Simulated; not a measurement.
Species: Se6+. Configuration: [Ne] 3s2 3p4 3d10 4p2 (not the ground configuration). Method: Dirac Kohn-Sham, LDA (Slater exchange, Perdew-Wang correlation), spin-unpolarised, spherical densities, finite nucleus; open shells fill j = l - 1/2 first; Fermi nuclear charge, rms radius 4.14 fm; computed with a radial shooting solver on a logarithmic mesh with Libxc functionals.

X-ray form factor f0, the Fourier transform of the density (f0(0) = 28):

sin(theta)/lambda (1/angstrom),f0 (electrons)
0.05,27.783
0.1,27.161
0.15,26.211
0.2,25.034
0.25,23.729
0.3,22.379
0.4,19.728
0.5,17.271
0.6,15.051
0.8,11.424
1,8.948
1.25,7.121
1.5,6.071
2,4.701

Cost: the calculation behind this took 0.08 s (wall time) on one thread (processor not recorded).
